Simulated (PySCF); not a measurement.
## Tb(III) with different ligands

Computed with PySCF 2.14.0, PBE0, def2-SVP on the ligands, density fitting, scalar-relativistic core potentials, no spin-orbit coupling, vacuum. The metal has lcecp-1-SVP with ECP54. Each complex is relaxed within the symmetry of a template of the same shape. Distances are means of the shortest metal–ligand contacts, charges and spins Mulliken's; removal energies are rigid, with the ligand's formal charge and no counterpoise, so too large; for an anion taken off a cation in vacuum most of it is the attraction of opposite charges, and multiply charged cations can part far more cheaply with an electron moved from ligand to metal. lcecp potentials hold a fixed number of 4f electrons in the core, out of states, spins and gaps. Ligands: NCS thiocyanate bound by N.

```json
{"complex": "[TbF2]+", "point group": "C2v", "M–first ligand (Å)": "1.939", "charge on M (e)": "1.66", "removal of one first-named ligand (eV)": "17.68", "strongest infrared band, degenerate modes summed (cm⁻¹)": "660", "unstable modes (below −25 cm⁻¹)": "0"}
{"complex": "[Tb(OCH3)2]+", "point group": "C2", "M–first ligand (Å)": "1.966", "charge on M (e)": "1.41", "removal of one first-named ligand (eV)": "16.30", "strongest infrared band, degenerate modes summed (cm⁻¹)": "–", "unstable modes (below −25 cm⁻¹)": "2 (soft)"}
```

**Question.** Order these by the energy to remove one first-named ligand, lowest first.
A. [Tb(CH3)2]+
B. [Tb(NCS)2]+
C. [Tb(BH4)2]+
D. [TbI2]+
E. [Tb(SH)2]+

**Answer.** D (12.65), B (13.00), C (13.81), E (14.45), A (15.69).

**Question.** What else do they give?

**Answer.** 
```
    complex     point group  M–first ligand (Å)  charge on M (e)  removal of one first-named ligand (eV)  strongest infrared band, degenerate modes summed (cm⁻¹)  unstable modes (below −25 cm⁻¹)
[Tb(CH3)2]+              C2               2.269             1.26                                   15.69                                                      472                                0
[Tb(BH4)2]+              C2               2.151             1.08                                   13.81                                                     2195                                0
 [Tb(SH)2]+  C2, nearly C2v               2.487             1.09                                   14.45                                                      393                                0
    [TbI2]+             C2v               2.739             1.11                                   12.65                                                      218                                0
[Tb(NCS)2]+             C2v               2.085             1.44                                   13.00                                                     2004                                0
```

Members with unstable modes aren't minima as they stand: saddle points kept by symmetry or, where the modes are soft, flat surfaces and noise. Moved off a saddle point of the template and relaxed again: [Tb(CH3)2]+, [Tb(BH4)2]+, [Tb(OCH3)2]+. One start shape was tried for each, so a minimum needn't be the lowest isomer.

Timing: 28 timed runs behind this (inputs of 3 to 11 atoms) took 0.2 s to 2.8 min of wall time each (median 19 s), on 2 threads of various Arm Neoverse and Intel Xeon processors. The hosts were shared with other jobs.
